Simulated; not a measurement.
Nb2+, configuration [Kr] 4d2.75 5p0.25 (fractional occupations, a model configuration).

Calculated with a radial shooting solver on a logarithmic mesh with Libxc functionals: Dirac Kohn-Sham, PBE, spin-unpolarised, spherical densities, point nucleus; open shells fill j = l - 1/2 first.

Energy parts (hartree):
| part | energy |
|---|---|
| total | -3819.29980 |
| kinetic | 3953.66243 |
| electron-nucleus | -9197.14930 |
| Hartree | 1542.55407 |
| exchange-correlation | -118.36700 |

Orbitals (lengths in bohr, moments of r in powers of bohr):
| orbital | occ. | eigenvalue (hartree) | <r^4> | small-component weight |
|---|---|---|---|---|
| 1s1/2 | 2 | -691.5751 | 7.987e-06 | 2.23e-02 |
| 2s1/2 | 2 | -97.31313 | 0.001491 | 4.56e-03 |
| 2p1/2 | 2 | -89.35978 | 0.0009952 | 4.56e-03 |
| 2p3/2 | 4 | -85.84000 | 0.001108 | 4.42e-03 |
| 3s1/2 | 2 | -16.81473 | 0.07872 | 1.20e-03 |
| 3p1/2 | 2 | -13.82066 | 0.08254 | 1.15e-03 |
| 3p3/2 | 4 | -13.25049 | 0.09039 | 1.11e-03 |
| 3d3/2 | 4 | -7.96550 | 0.09845 | 9.93e-04 |
| 3d5/2 | 6 | -7.85935 | 0.1014 | 9.82e-04 |
| 4s1/2 | 2 | -2.82778 | 3.443 | 2.63e-04 |
| 4p1/2 | 2 | -1.99743 | 5.358 | 2.19e-04 |
| 4p3/2 | 4 | -1.91880 | 5.875 | 2.11e-04 |
| 4d3/2 | 2.75 | -0.73691 | 29.00 | 1.12e-04 |
| 4d5/2 | 0 | -0.72938 | 29.95 | 1.10e-04 |
| 5s1/2 | 0 | -0.63969 | 157.9 | 4.64e-05 |
| 5p1/2 | 0.25 | -0.47128 | 314.1 | 3.40e-05 |
| 5p3/2 | 0 | -0.46183 | 336.4 | 3.30e-05 |

The highest occupied level is 5p1/2 at -12.824 eV. The configuration is held as typed, so some empty levels lie below it. Summed over all electrons, <r^2> = 33.22 bohr^2, which gives a Langevin (diamagnetic) susceptibility term of -26.3 x 10^-6 cm^3/mol.

The run behind this took 0.17 s of wall time on one thread (processor not recorded).
